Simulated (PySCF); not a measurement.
**AtC, CCSD(T): how much the basis matters**

PySCF, UHF reference; doublet, unpaired electrons π ↑; De to At + C without counterpoise correction. Frozen cores follow the default of each basis and core potential.

```
                     basis                           relativity  functions  Re (Å)  ωe (cm⁻¹)  De (eV)  frozen orbitals
        cc-pVDZ-PP/cc-pVDZ  scalar-relativistic core potentials         37   2.186        556     2.13                5
                  def2-SVP  scalar-relativistic core potentials         40   2.181        554     2.10                5
aug-cc-pVDZ-PP/aug-cc-pVDZ  scalar-relativistic core potentials         55   2.173        568     2.35                5
              x2c-TZVPPall                        spin-free X2C        114   2.133        598     2.57               35
```

Q: How does each smaller set differ from the one with most functions, x2c-TZVPPall?

A: cc-pVDZ-PP/cc-pVDZ: +5.3 pm, -7.0 % in ωe, -0.44 eV in De; def2-SVP: +4.8 pm, -7.4 % in ωe, -0.47 eV in De; aug-cc-pVDZ-PP/aug-cc-pVDZ: +4.0 pm, -5.0 % in ωe, -0.22 eV in De. All at CCSD(T); the set with most functions is neither the basis-set limit nor always the best. The rows treat relativity differently, so the differences are not basis effects alone.

Correlated steps freeze the inner cores (5 to 35 orbitals); shallow outer-core shells are correlated. Correlated levels converge slowly with the basis: in double zeta they bind strong bonds too weakly, by up to about 1 eV, and carry superposition errors of some tenths. These are scalar-relativistic numbers at best; spin–orbit coupling would shift them, the dissociation energy most. The state is the lowest determinant that a PBE0 search found; another state may lie lower at other levels.
